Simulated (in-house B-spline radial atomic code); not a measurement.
Ionisation energies along the 2-electron series, configuration 1s2, as differences of self-consistent energies. NIST's values go from ground level to ground level; the uncertainty of those that are theory runs from under 0.1 % in few-electron ions to several per cent in heavy many-electron ones. Computed with an all-electron radial atomic-structure program (B-spline basis): non-relativistic Hartree-Fock, average of the configuration, point nuclei.

For ions that NIST doesn't list, the configuration is carried over from the isoelectronic series.

This level leaves out relativity, spin-orbit splitting included, which matters for heavy ions.

```csv
ion,configuration after,ionisation energy (eV),IE/(q+1)² (eV),-ε less Coulomb ΔSCF (eV),tabulated value (eV),tabulated kind,computed minus tabulated (eV)
Cf96+,1s1,129005.4,13.711,1.5106,150593,tabulated theory,-21588
Es97+,1s1,?,?,?,?,tabulated theory,?
Fm98+,1s1,134359.2,13.709,1.5106,158171,tabulated theory,-23812
Md99+,1s1,137077.0,13.708,1.5106,162066,tabulated theory,-24989
No100+,1s1,?,?,?,?,tabulated theory,?
Lr101+,1s1,142594.1,13.706,1.5106,170116,tabulated theory,-27522
Rf102+,1s1,145393.5,13.705,1.5106,174265,tabulated theory,-28872
Db103+,1s1,?,?,?,?,tabulated theory,?
Sg104+,1s1,151073.8,13.703,1.5105,182833,tabulated theory,-31759
Bh105+,1s1,153954.8,13.702,1.5105,187260,tabulated theory,-33305
Hs106+,1s1,156863.1,13.701,1.5105,191784,tabulated theory,-34921
Mt107+,1s1,159798.5,13.7,1.5105,196392,tabulated theory,-36594
Ds108+,1s1,162761.1,13.699,1.5105,201112,tabulated theory,-38351
Rg109+,1s1,165751.0,13.698,1.5105,-,-,-
Cn110+,1s1,168768.0,13.698,1.5105,-,-,-
Fl112+,1s1,174883.8,13.696,1.5105,-,-,-
Mc113+,1s1,177982.5,13.695,1.5105,-,-,-
Lv114+,1s1,181108.4,13.694,1.5105,-,-,-
Ts115+,1s1,184261.5,13.694,1.5105,-,-,-
Og116+,1s1,187441.9,13.693,1.5105,-,-,-
```

(1) Fill in the row of Es97+.

(2) Fill in the row of No100+.

(3) Fill in the row of Db103+.

Answers

(1) ionisation energy (eV): 131668.7; IE/(q+1)² (eV): 13.71; -ε less Coulomb ΔSCF (eV): 1.5106; tabulated value (eV): 154344; computed minus tabulated (eV): -22675.

(2) ionisation energy (eV): 139821.9; IE/(q+1)² (eV): 13.707; -ε less Coulomb ΔSCF (eV): 1.5106; tabulated value (eV): 166050; computed minus tabulated (eV): -26228.

(3) ionisation energy (eV): 148220.0; IE/(q+1)² (eV): 13.704; -ε less Coulomb ΔSCF (eV): 1.5106; tabulated value (eV): 178505; computed minus tabulated (eV): -30285.

Cost: 40 timed runs behind this needed 0.01 to 0.04 s of wall time each (median 0.02 s), on one thread (processor not recorded).
